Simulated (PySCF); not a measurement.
## Relaxation of singlet AtH3

Computed with PySCF, PBE0, basis At def2-TZVP with ECP60, H def2-TZVP (scalar-relativistic core potentials, no spin–orbit coupling, density fitting). A (50,194) grid was used.

A hand-made T-shaped start, of C2v symmetry, held to at least that symmetry:

```xyz
4
charge 0 multiplicity 1, angstrom
At    0.0000    0.0000   -0.0091
H     0.0000    0.0000    1.7809
H     1.7889    0.0000    0.0534
H    -1.7889    0.0000    0.0534
```

At each step, columns x, y, z (Å) and Fx, Fy, Fz (eV/Å):

```
step 0  E − E(last) = 48.26 kJ/mol
At   0.000   0.000  -0.009   0.000   0.000  -0.541
H    0.000   0.000   1.781   0.000   0.000  -1.124
H    1.789   0.000   0.053   2.081   0.000   0.833
H   -1.789   0.000   0.053  -2.081   0.000   0.833
step 1  E − E(last) = 6.20 kJ/mol
At   0.000   0.000  -0.080   0.000   0.000   0.019
H    0.000   0.000   1.671   0.000   0.000  -0.609
H    1.873   0.000   0.144   0.594   0.000   0.295
H   -1.873   0.000   0.144  -0.594   0.000   0.295
step 2  E − E(last) = 0.25 kJ/mol
At   0.000   0.000  -0.113   0.000   0.000   0.108
H    0.000   0.000   1.603   0.000   0.000  -0.117
H    1.906   0.000   0.195   0.126   0.000   0.004
H   -1.906   0.000   0.195  -0.126   0.000   0.004
step 3  E − E(last) = 0.06 kJ/mol
At   0.000   0.000  -0.112   0.000   0.000   0.039
H    0.000   0.000   1.596   0.000   0.000  -0.004
H    1.915   0.000   0.198   0.052   0.000  -0.017
H   -1.915   0.000   0.198  -0.052   0.000  -0.017
step 4  E − E(last) = 0.01 kJ/mol
At   0.000   0.000  -0.109   0.000   0.000  -0.001
H    0.000   0.000   1.597   0.000   0.000   0.024
H    1.921   0.000   0.195   0.014   0.000  -0.011
H   -1.921   0.000   0.195  -0.014   0.000  -0.011
step 5  E − E(last) = 0.00 kJ/mol
At   0.000   0.000  -0.107   0.000   0.000  -0.006
H    0.000   0.000   1.600   0.000   0.000   0.011
H    1.923   0.000   0.193   0.000   0.000  -0.002
H   -1.923   0.000   0.193   0.000   0.000  -0.002
step 6  E − E(last) = 0.00 kJ/mol
At   0.000   0.000  -0.106   0.000   0.000  -0.001
H    0.000   0.000   1.601   0.000   0.000   0.001
H    1.924   0.000   0.192   0.000   0.000   0.000
H   -1.924   0.000   0.192   0.000   0.000   0.000
```

It ends at C2v with At–H 1.707 Å, At–H 1.947 Å (×2); H–At–H 81.2° (×2), H–At–H 162.4°. A frequency run shows a minimum. Other isomers or separated fragments may lie lower.

No spin–orbit coupling is included, which matters more the heavier the element.

The relaxation took roughly 18 core-seconds on a shared host.
